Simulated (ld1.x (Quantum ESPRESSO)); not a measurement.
## Pseudopotential generation for protactinium: ultrasoft, Wu–Cohen, scalar-relativistic.

```json
{"Element": "protactinium", "Generator": "ld1.x (Quantum ESPRESSO) 7.5", "Type": "ultrasoft", "Functional": "Wu–Cohen", "Relativity": "scalar-relativistic", "Frozen core": "[Xe] 4f14 5d10", "Valence charge": "13", "Reference configuration": "5f2 6s2 6p6 6d1 7s2 7p0", "Partial waves": "6s (bound): rcut 1.90, rcutus 2.55 bohr; 7s (bound): rcut 1.90, rcutus 2.55 bohr; 6p (bound): rcut 2.40, rcutus 2.80 bohr; 7p (bound, empty): rcut 2.40, rcutus 2.80 bohr; 6d (bound): rcut 3.55, rcutus 4.30 bohr; 6d channel at 0.4 Ry: rcut 3.55, rcutus 4.30 bohr; 5f (bound): rcut 1.65, rcutus 2.10 bohr; 5f channel at 1.45 Ry: rcut 1.65, rcutus 2.10 bohr", "Local potential": "all-electron potential smoothed inside 4.10 bohr (lloc = -1)", "Core correction": "none", "Augmentation charge": "PSQ, radius 1.50 bohr"}
```

All-electron outer shells of the reference configuration (Wu–Cohen, scalar-relativistic, ld1.x):

```json
{"shell": "5p", "level (eV)": "-196.87", "outermost node (bohr)": "0.41", "outermost maximum (bohr)": "0.71"}
{"shell": "5d", "level (eV)": "-93.06", "outermost node (bohr)": "0.43", "outermost maximum (bohr)": "0.82"}
{"shell": "6s", "level (eV)": "-45.70", "outermost node (bohr)": "0.80", "outermost maximum (bohr)": "1.39"}
{"shell": "6p", "level (eV)": "-22.39", "outermost node (bohr)": "0.91", "outermost maximum (bohr)": "1.65"}
{"shell": "7s", "level (eV)": "-4.20", "outermost node (bohr)": "1.79", "outermost maximum (bohr)": "3.54"}
{"shell": "6d", "level (eV)": "-2.39", "outermost node (bohr)": "1.10", "outermost maximum (bohr)": "2.46"}
{"shell": "5f", "level (eV)": "-2.34", "outermost node (bohr)": "0.45", "outermost maximum (bohr)": "1.11"}
{"shell": "7p", "level (eV)": "-1.12", "outermost node (bohr)": "2.27", "outermost maximum (bohr)": "4.96"}
```

**Question.** Is a potential produced?

**Answer.** No. ld1.x (Quantum ESPRESSO) 7.5 stopped with "chargeps: negative rho": the spherical valence density built from the smooth waves and the augmentation charge turned negative at some radius.

Time and hardware: the calculation behind this lasted 0.19 s of wall time on one thread (processor not recorded).
